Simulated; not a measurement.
`C#C[Se]C` + H₂ → `C[SeH]` + acetylene at 298.15 K and 1 bar (hydrogenolysis of the Se–C bond).

Program: an electronic-structure code. Geometries: PBE0-D4/def2-TZVP. ΔE: electronic, gas phase. CCSD(T)/CBS adds triple-zeta CCSD(T) − MP2 to the extrapolated MP2 energy (def2 sets, frozen cores). This one scheme is used for every species. For Se outer-core shells are correlated without core-valence functions, which leaves a few kJ/mol of doubt a bond. Scalar relativity is left out up to krypton.

| species | CCSD(T)/CBS energy (Eh) | H − E (kJ/mol) | S (J/(mol·K)) |
| --- | --- | --- | --- |
| `C#C[Se]C` | -2517.18965 | 164.5 | 316.9 |
| H₂ | -1.17544 | 35.1 | 130.4 |
| `C[SeH]` | -2441.15625 | 129.5 | 267.5 |
| `C#C` | -77.22717 | 80.8 | 200.2 |

H − E and S are ideal-gas, rigid-rotor, harmonic terms from PBE0-D4/def2-TZVP. For small species the MP2-based limit differs from directly extrapolated CCSD(T) by up to some mEh (0.8 for H₂); such offsets cancel only in part. 1 Eh = 2625.50 kJ/mol, R = 8.31446 J/(mol·K).

Problem. By hand: ΔE, ΔH, ΔS and ΔG.

Solution. ΔE = (-2441.15625) + (-77.22717) − (-2517.18965) − (-1.17544) = -0.01833 Eh = -48.1 kJ/mol. Δ(H − E) = 129.5 + 80.8 − 164.5 − 35.1 = 10.7, so ΔH = -37.4 kJ/mol. ΔS = 267.5 + 200.2 − 316.9 − 130.4 = 20.4 J/(mol·K). ΔG = -37.4 − 298.15 × (20.4)/1000 = -43.5 kJ/mol.

Problem. By hand: the equilibrium constant, and the temperature at which ΔG would vanish if ΔH and ΔS stayed fixed.

Solution. log₁₀ K = −ΔG/(RT ln 10) = 7.6. ΔH and −TΔS have one sign here, so there is no such temperature.

ΔH outweighs TΔS. A doubt of 5 kJ/mol in ΔE shifts log₁₀ K by 0.9 here. These are equilibria of isolated gas molecules and say nothing of rates. Largest T1 diagnostic: 0.013 (customary marks: 0.02 for closed shells, 0.045 for open ones).

Wall-clock times of runs on species here (2 to 8 atoms): PBE0-D4/def2-TZVP relaxation (4 runs), 0.15 to 24 s each; PBE0-D4/def2-TZVP vibrational analysis (4 runs), 0.15 s to 2.3 min each. They ran on 2 threads of Arm Neoverse V1 (where recorded). Some hosts were shared, and the program was a development build.
